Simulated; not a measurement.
Compare A (`[SiH3]C1(Cl)CC1`) with its isomer B (`C[Si@H]1C[C@H]1Cl`).

Calculated with an electronic-structure code (gas phase, PBE0-D4/def2-TZVP geometries, no zero-point term in ΔE). CBS: MP2 limit from def2 TZ/QZ plus the TZ coupled-cluster correction, frozen cores. Functionals use def2-TZVPP. B3LYP here is the variant with VWN-RPA as its local correlation; programs differ in this.

(1) Which is lower in electronic energy at CCSD(T)/CBS, and by how much? (Best estimate.)

(2) Give E(B) − E(A) in kcal/mol with B3LYP-D4, HF/def2-TZVPP, B3LYP, CCSD(T)/def2-TZVPP, ωB97M-V, r2SCAN-D4, B2PLYP. (An estimate is asked.)

Largest T1 diagnostic: 0.010.

Results:

(1) The calculation gave: B, by 6.1 kcal/mol.

(2) The program gave: B3LYP-D4 -6.1, HF/def2-TZVPP -1.6, B3LYP -6.6, CCSD(T)/def2-TZVPP -5.1, ωB97M-V -6.5, r2SCAN-D4 -7.5, B2PLYP -6.0. None reverses the order clearly.

In def2-TZVPP, CCSD(T) changes the Hartree–Fock value by −3.5 kcal/mol (the triples alone add −0.4 kcal/mol) and MP2 changes it by −3.3 kcal/mol. From PBE to PBE0 (25 % exact exchange), in def2-TZVPP and without D4, E(B) − E(A) moves by +1.0 kcal/mol.

Wall times of runs on species here (12 atoms): PBE0-D4/def2-TZVPP single point (2 runs), 3.6 to 3.8 s each; PBE0-D4/def2-TZVP vibrational analysis, 3.3 min. They ran on 4 threads of Arm Neoverse V1 (where recorded). Some hosts were shared, and the program was a development build.
